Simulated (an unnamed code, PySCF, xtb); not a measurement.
Energy difference R1 → P1, each structure at its B3LYP-D3(BJ)/def2-TZVP stationary point, reached from a drawn start; harmonic modes at that level show minima.
R1, H2O3S (SMILES O.O=[S+][O-]) (charge 0, multiplicity 1):
| atom | x (Å) | y (Å) | z (Å) |
|---|---|---|---|
| O | 1.2346 | -1.4234 | 0.4828 |
| S | 0.0000 | -1.4502 | -0.2596 |
| O | -1.2344 | -1.4233 | 0.4833 |
| O | -0.0001 | 1.2409 | -0.5727 |
| H | 0.7693 | 1.5281 | -0.0671 |
| H | -0.7693 | 1.5278 | -0.0666 |
P1, H2O3S (SMILES O=S(O)O) (charge 0, multiplicity 1, Z-matrix in Å and degrees):
```
S
O 1 1.4570
O 1 1.6316 2 105.73
H 3 0.9733 1 108.75 2 20.93
O 1 1.6316 2 105.73 4 97.42
H 5 0.9733 1 108.75 2 -20.93
```

P less R. No zero-point or thermal terms. One arrangement of each flexible species, with no search for the lowest. No counterpoise correction.

Run with the unnamed code; PySCF for M06-2X and the D3/D4 terms; xtb for the GFN methods. No computed number here is a measurement.

Task: One of these levels gives 14.9 kJ/mol for the reaction energy. Name it.
A. M06-2X/def2-TZVPPD
B. GFN1-xTB
C. PBE0/def2-TZVPPD
D. CAM-B3LYP-D3(BJ)/def2-TZVPPD

Result: D, CAM-B3LYP-D3(BJ)/def2-TZVPPD. The others give -86.5 (GFN1-xTB), 8.0 (PBE0/def2-TZVPPD), 6.7 (M06-2X/def2-TZVPPD)
